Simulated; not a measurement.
Reactions of `C[O][Y]([Cl])[O]C`.

Isolated molecules relaxed with PBE0-D4/def2-TZVP; ΔE leaves out vibrations. CBS: MP2 limit from def2 TZ/QZ plus the TZ coupled-cluster correction, frozen cores. This one scheme is used for every species. Functionals use def2-TZVPP. B3LYP here is the variant with VWN-RPA as its local correlation; programs differ in this. def2 core potentials past Kr. For Y outer-core shells are correlated without core-valence functions, which leaves a few kJ/mol of doubt a bond. One conformer a species, not always the lowest.

```json
{"reaction": "`C[O][Y]([Cl])[O]C` + CH₄ → `C[O][Y]([CH3])[O]C` + HCl", "CCSD(T)/CBS(def2) (eV)": "2.81"}
{"reaction": "`C[O][Y]([Cl])[O]C` + NH₃ → `C[O][Y]([NH2])[Cl]` + CH₃OH", "CCSD(T)/CBS(def2) (eV)": "?"}
{"reaction": "`C[O][Y]([Cl])[O]C` + CH₃OH → `C[O][Y]([O]C)[O]C` + HCl", "CCSD(T)/CBS(def2) (eV)": "0.69"}
{"reaction": "`C[O][Y]([Cl])[O]C` + NH₃ → `C[O][Y]([NH2])[O]C` + HCl", "CCSD(T)/CBS(def2) (eV)": "1.52"}
```

(1) Fill in the missing values. (An estimate is asked.)

Largest T1 diagnostic: 0.014, for `C[O][Y]([O]C)[O]C`.

## Answers

(1) The program gave: `C[O][Y]([Cl])[O]C` + NH₃ → `C[O][Y]([NH2])[Cl]` + CH₃OH: +0.85 eV.

Wall-clock times of runs on species here: PBE0-D4/def2-TZVP vibrational analysis (7 runs), 1.5 s to 9.1 min each. They ran on 2 to 4 threads of AMD EPYC 7R13 (where recorded), plus one NVIDIA H100 GPU for 2 of the runs. Some shared hosts and GPUs; development build.
